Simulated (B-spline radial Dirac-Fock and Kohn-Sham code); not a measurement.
**Compton profile of Pa⁶³⁺**

System: protactinium as Pa⁶³⁺, configuration 1s2 2s2 2p6 3s2 3p6 3d10.

Level of theory: the impulse approximation on Dirac-Fock densities; a B-spline atomic structure program. pz is in atomic units of momentum; subshell profiles are per electron, for a selection of subshells; open shells are spread over both j values by their weights.

| pz | J total | J 3s1/2 | J 3p1/2 | J 3p3/2 | J 3d5/2 |
| --- | --- | --- | --- | --- | --- |
| 0 | 0.7272 | 0.0572 | 0.0335 | 0.0368 | 0.0245 |
| 0.89 | 0.7256 | 0.0565 | 0.0335 | 0.0368 | 0.0245 |
| 1.2 | 0.7243 | 0.0559 | 0.0335 | 0.0368 | 0.0245 |
| 1.7 | 0.7214 | 0.0546 | 0.0335 | 0.0368 | 0.0245 |
| 2.3 | 0.7166 | 0.0525 | 0.0335 | 0.0367 | 0.0245 |
| 3.1 | 0.7078 | 0.0490 | 0.0333 | 0.0366 | 0.0245 |
| 4.2 | 0.6916 | 0.0431 | 0.0330 | 0.0360 | 0.0245 |
| 5.8 | 0.6593 | 0.0335 | 0.0318 | 0.0342 | 0.0244 |
| 7.9 | 0.6035 | 0.0217 | 0.0288 | 0.0299 | 0.0240 |
| 11 | 0.5028 | 0.00997 | 0.0217 | 0.0206 | 0.0222 |
| 15 | 0.3707 | 0.00503 | 0.0118 | 0.00961 | 0.0177 |
| 20 | 0.2420 | 0.00464 | 0.00424 | 0.00309 | 0.0109 |
| 27 | 0.1355 | 0.00323 | 0.00144 | 0.00173 | 0.00448 |
| 37 | 0.06539 | 0.000909 | 0.00128 | 0.00149 | 0.00109 |

J(0) = 0.7272. The 3p3/2 subshell gives the largest part, 20 %.

Mean momentum ⟨p⟩ by subshell (a.u.): 1s1/2 109, 2s1/2 38.9, 2p1/2 50.5, 2p3/2 40.9, 3s1/2 19.9, 3p1/2 23.5, 3p3/2 20.8, 3d3/2 24.8, 3d5/2 24.0.

Values without a named source are computed, but for edge energies of neutral atoms, which are taken from tables.
